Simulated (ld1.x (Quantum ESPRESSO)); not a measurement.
# iridium (Ir): ultrasoft pseudisation with PBE, fully relativistic reference atom.

```json
{
  "Element": "Ir",
  "Generator": "ld1.x (Quantum ESPRESSO) 7.5",
  "Type": "ultrasoft",
  "Functional": "PBE",
  "Relativity": "fully relativistic",
  "Frozen core": "[Kr] 4d10",
  "Valence charge": "31",
  "Reference configuration": "4f13 5s2 5p6 5d8 6s2 6p0",
  "Partial waves": "5s (bound): rcut 1.80, rcutus 2.00 bohr; 6s (bound): rcut 1.80, rcutus 2.00 bohr; 5p (bound): rcut 1.90, rcutus 2.15 bohr; 6p (bound, empty): rcut 1.90, rcutus 2.15 bohr; 5d (bound): rcut 1.30, rcutus 1.35 bohr; 5d channel at 1 Ry: rcut 1.30, rcutus 1.35 bohr; 4f (bound): rcut 0.55, rcutus 0.75 bohr; 4f channel at -3.75 Ry: rcut 0.55, rcutus 0.75 bohr",
  "Local potential": "all-electron potential smoothed inside 1.30 bohr (lloc = -1)",
  "Core correction": "a·sin(br)/r model core, default radius (core density twice the valence density)",
  "Augmentation charge": "PSQ, inside the norm-conserving radii"
}
```

Open shells are filled in proportion to 2j + 1 (rel_dist='average').

All-electron outer shells of the reference configuration (PBE, scalar-relativistic, ld1.x):

```json
{"shell": "4p", "level (eV)": "-508.54", "outermost node (bohr)": "0.23", "outermost maximum (bohr)": "0.42"}
{"shell": "4d", "level (eV)": "-302.16", "outermost node (bohr)": "0.21", "outermost maximum (bohr)": "0.42"}
{"shell": "5s", "level (eV)": "-101.97", "outermost node (bohr)": "0.50", "outermost maximum (bohr)": "0.88"}
{"shell": "4f", "level (eV)": "-72.71", "outermost node (bohr)": "–", "outermost maximum (bohr)": "0.39"}
{"shell": "5p", "level (eV)": "-57.56", "outermost node (bohr)": "0.53", "outermost maximum (bohr)": "0.99"}
{"shell": "5d", "level (eV)": "-8.18", "outermost node (bohr)": "0.58", "outermost maximum (bohr)": "1.26"}
{"shell": "6s", "level (eV)": "-6.37", "outermost node (bohr)": "1.15", "outermost maximum (bohr)": "2.35"}
{"shell": "6p", "level (eV)": "-1.17", "outermost node (bohr)": "1.37", "outermost maximum (bohr)": "3.47"}
```

Q: Is a potential produced?

A: No. ld1.x (Quantum ESPRESSO) 7.5 stopped with "compute_chi: chi too large beyond r_c": the function χ = (ε − T − V_loc)φ does not vanish beyond the cutoff radius.

Timing: the run behind this lasted 0.6 s of wall time on one thread (processor not recorded).
